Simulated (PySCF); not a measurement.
Species: 5-bromo-1-pentene, C5H9Br.
SMILES: `C=CCCCBr`

Torsions of this conformer, `[CH2:1]=[CH:2][CH2:3][CH2:4][CH2:5][Br:6]`: C1–C2–C3–C4 122°, C2–C3–C4–C5 -178°, C3–C4–C5–Br6 -65°.

The closed-shell ground state was solved at several levels (PySCF, density fitting, gas phase). One conformer (not necessarily the lowest) at the GFN2-xTB geometry, without solvent, vibrations or thermal averaging. Relativistic effects, spin–orbit coupling among them, are left out although an element past zinc is present.

```tsv
level	basis functions	total energy (Eh)	HOMO (eV)	LUMO (eV)	gap (eV)	dipole (D)
PBE0/pcSseg-1	171	-2769.2442	-7.45	0.14	7.59	1.85
CAM-B3LYP/def2-SVPD	213	-2769.6478	-8.81	0.77	9.58	1.87
```

**Question.** Estimate the row for PBE0/def2-SVPD, a basis of 213 functions; the other rows only guide the guess.

**Answer.** Total energy -2769.1064 Eh, HOMO -7.48 eV, LUMO -0.16 eV, gap 7.32 eV, dipole 1.87 D.

**Question.** Over all these levels, which gives the widest orbital gap and which the narrowest?

**Answer.** CAM-B3LYP/def2-SVPD (range-separated hybrid) has the widest, 9.58 eV, and PBE0/def2-SVPD (global hybrid, 25 % exact exchange) the narrowest, 7.32 eV. The two share the basis. From the narrowest to the widest the HOMO moves by -1.33 eV and the LUMO by +0.93 eV.

**Question.** How far do the dipole and the HOMO energy spread over the levels?

**Answer.** The dipole runs from 1.85 to 1.87 D (mean 1.86 D) and the HOMO from -8.81 to -7.45 eV.

Wall time of the runs with 15 atoms in the input: PBE0/pcSseg-1 NMR shielding, 23 s on one thread of Arm Neoverse V2; TDDFT PBE0/def2-SVPD, 43 s on one thread of Arm Neoverse V2; TDDFT CAM-B3LYP/def2-SVPD, 52 s on one thread (processor not recorded). The times give a sense of scale, and aren't a controlled comparison. Some hosts were shared with other jobs, which can slow a run.
